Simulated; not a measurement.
**CMgOP: structure from calculated spectroscopic constants**

These gas-phase data were calculated for one isomer of CMgOP at PBE-D3(BJ)/def2-SVP (harmonic, unscaled wavenumbers; equilibrium rotational constants with average atomic masses):

| Quantity | Value |
| --- | --- |
| rotational constants | 161.5, 1.658, 1.641 GHz |
| all wavenumbers above 1500 cm⁻¹ | 1691 |
| dipole moment | 6.91 D (PBE0/def2-TZVPD) |

Candidates:

(1) `O=C=[P][Mg]`, a doublet
(2) `[Mg][O]C#P`, a doublet

**Question.** Assign the data to one candidate and say why. Where the bands don't settle it, estimate the moments of inertia from typical bond lengths.

**Answer.** Candidate (2). The rotational constants decide: (1) would give 7.428, 3.526, 2.391 GHz.

The same quantities for all candidates:

|  | rotational constants (GHz) | wavenumbers above 1500 cm⁻¹ | dipole (D) | E above the lowest, PBE-D3(BJ)/def2-SVP (kcal/mol) |
| --- | --- | --- | --- | --- |
| (1) | 7.428, 3.526, 2.391 | 1966 | 3.51 | 0.0 |
| (2) | 161.5, 1.658, 1.641 | 1691 | 6.91 | 12.1 |

Harmonic stretches to hydrogen usually lie a few per cent above observed fundamentals. Open shells are spin-unrestricted. Programs: an electronic-structure code.

Time and hardware: 6 timed runs behind this (inputs of 4 atoms) took 25 to 93 s of wall time each (median 65 s), on one thread of AMD EPYC (Zen 3). Launch command: `dft run input.yaml --threads 1 --pin off --max-ram 2610MiB --events-out events.jsonl --progress --plain --runs-dir runs`. The hosts were shared with other jobs. The program was a development build.
